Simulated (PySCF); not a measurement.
Intended: C2H5O, charge -1, singlet, at a GFN2-xTB geometry (a state made from the parent by changing its charge) (in this run its highest filled SCF level lies above zero, so its values depend strongly on the basis, on diffuse functions most of all), CAMB3LYP/6-31G, TDA (PySCF).

PySCF was given this input:
```python
from pyscf import gto, scf, dft, tdscf

mol = gto.M(
    atom='''
C     1.17710410   -0.15828867    0.24383326
C    -0.39054335   -0.30979205    0.14263618
O    -1.01311098    0.62064658   -0.50873183
H     1.61939186   -0.98446965    0.80848970
H     1.60714519   -0.14050102   -0.75743080
H     1.42147378    0.78198549    0.73774563
H    -0.72641779   -0.43399040    1.24753540
H    -0.53606965   -1.37971273   -0.28530191
''',
    basis='sto-3g',
    charge=-1,
    verbose=4,
)

mf = dft.RKS(mol)
mf.xc = 'camb3lyp'
mf.kernel()
td = mf.TDA()
td.nstates = 5
td.kernel()
td.analyze()
```

Output, abridged:

```
PySCF version 2.14.0

[INPUT] verbose = 4
[INPUT] num. atoms = 8
[INPUT] num. electrons = 26
[INPUT] charge = -1
[INPUT] spin (= nelec alpha-beta = 2S) = 0
[INPUT] symmetry False subgroup None
[INPUT] Mole.unit = angstrom
[INPUT] Symbol           X                Y                Z      unit          X                Y                Z       unit  Magmom
[...]
nuclear repulsion = 74.345859665504
number of shells = 14
number of NR pGTOs = 60
number of NR cGTOs = 20
basis = sto-3g
ecp = {}

******** <class 'pyscf.dft.rks.RKS'> ********
method = RKS
initial guess = minao
damping factor = 0
level_shift factor = 0
DIIS = <class 'pyscf.scf.diis.CDIIS'>
diis_start_cycle = 1
diis_space = 8
diis_damp = 0
SCF conv_tol = 1e-09
SCF conv_tol_grad = None
SCF max_cycles = 50
direct_scf = True
direct_scf_tol = 1e-13
XC library pyscf.dft.libxc version 7.1.2
    S. Lehtola, C. Steigemann, M. J. T. Oliveira, and M. A. L. Marques,  SoftwareX 7, 1–5 (2018)
XC functionals = camb3lyp
    T. Yanai, D. P. Tew, and N. C. Handy,  Chem. Phys. Lett. 393, 51 (2004)
radial grids:
    Treutler-Ahlrichs [JCP 102, 346 (1995); DOI:10.1063/1.469408] (M4) radial grids

becke partition: Becke, JCP 88, 2547 (1988); DOI:10.1063/1.454033
pruning grids: <function nwchem_prune>
grids dens level: 3
symmetrized grids: False
atomic radii adjust function: <function treutler_atomic_radii_adjust>
small_rho_cutoff = 0
Set gradient conv threshold to 3.16228e-05
Initial guess from minao.
tot grids = 91360
init E= -152.393601484756
[...]
cycle= 1 E= -151.953263606412  delta_E= 0.44  |g|= 0.613  |ddm|= 3.34
[...]
cycle= 2 E= -151.81872792771  delta_E= 0.135  |g|= 1.07  |ddm|=  2.7
[...]
cycle= 3 E= -152.12031215006  delta_E= -0.302  |g|= 0.0506  |ddm|= 1.51
[...]
cycle= 4 E= -152.121266373837  delta_E= -0.000954  |g|= 0.0196  |ddm|= 0.122
[...]
cycle= 5 E= -152.121397743559  delta_E= -0.000131  |g|= 0.00348  |ddm|= 0.0308
[...]
cycle= 6 E= -152.12140196088  delta_E= -4.22e-06  |g|= 0.00109  |ddm|= 0.00518
[...]
cycle= 7 E= -152.121402384487  delta_E= -4.24e-07  |g|= 0.000123  |ddm|= 0.00206
[...]
cycle= 8 E= -152.121402390773  delta_E= -6.29e-09  |g|= 8.37e-06  |ddm|= 0.000242
[...]
cycle= 9 E= -152.12140239082  delta_E= -4.73e-11  |g|= 7.64e-07  |ddm|= 2.95e-05
[...]
Extra cycle  E= -152.121402390821  delta_E= -7.11e-13  |g|= 3.72e-07  |ddm|= 2.61e-06
converged SCF energy = -152.121402390821

******** <class 'pyscf.tdscf.rks.TDA'> for <class 'pyscf.dft.rks.RKS'> ********
nstates = 5 singlet
deg_eia_thresh = 1.000e-03
wfnsym = None
conv_tol = 1e-05
eigh lindep = 1e-12
eigh level_shift = 0
eigh max_cycle = 100

Excitation energies (eV)
[ 9.22331101  9.50090208  9.51820731  9.96339956 10.05374759]

** Singlet excitation energies and oscillator strengths **
Excited State   1:      9.22331 eV    134.42 nm  f=0.0023
      12 -> 14        0.57909
      12 -> 19        0.16164
      13 -> 15       -0.18199
      13 -> 16       -0.26257
      13 -> 17        0.16535
Excited State   2:      9.50090 eV    130.50 nm  f=0.0080
      12 -> 15        0.40111
      12 -> 16        0.19155
      12 -> 18       -0.14199
      13 -> 14       -0.50977
      13 -> 19       -0.10898
Excited State   3:      9.51821 eV    130.26 nm  f=0.0049
      12 -> 14       -0.31525
      13 -> 16       -0.55214
      13 -> 17        0.30266
Excited State   4:      9.96340 eV    124.44 nm  f=0.0333
      12 -> 14       -0.17579
      13 -> 15       -0.67157
Excited State   5:     10.05375 eV    123.32 nm  f=0.0685
      12 -> 15       -0.55575
      12 -> 16        0.24173
      12 -> 17       -0.16560
      13 -> 14       -0.31351

** Transition electric dipole moments (AU) **
state          X           Y           Z        Dip. S.      Osc.
  1         0.0106     -0.0525     -0.0851      0.0101      0.0023
  2         0.1754      0.0568     -0.0133      0.0342      0.0080
  3        -0.0152      0.0755      0.1223      0.0209      0.0049
  4        -0.0388      0.1928      0.3124      0.1363      0.0333
  5         0.3689      0.3395     -0.1636      0.2781      0.0685

** Transition velocity dipole moments (imaginary part, AU) **
state          X           Y           Z        Dip. S.      Osc.
  1         0.0024     -0.0121     -0.0196      0.0005      0.0011
  2         0.0397      0.0053      0.0017      0.0016      0.0031
  3        -0.0018      0.0091      0.0147      0.0003      0.0006
  4        -0.0021      0.0102      0.0166      0.0004      0.0007
  5         0.0405      0.0274     -0.0119      0.0025      0.0046

** Transition magnetic dipole moments (imaginary part, AU) **
state          X           Y           Z
  1         0.1963     -0.3374      0.2326
  2         0.0090     -0.0447     -0.0725
  3         0.1092     -0.1853      0.1279
  4         0.0272      0.0026      0.0018
  5         0.0132     -0.0655     -0.1061
```

Q: Diagnose this run.

A: A minimal basis was used for excited states. The run ends without an error and gives excitation energies of 9.22, 9.50, 9.52, 9.96, 10.05 eV, where the correct input gives 5.73, 5.92, 6.99, 6.99, 7.31 eV. Mend: 6-31G.
```diff
 ''',
-    basis='sto-3g',
+    basis='6-31g',
     charge=-1,
```
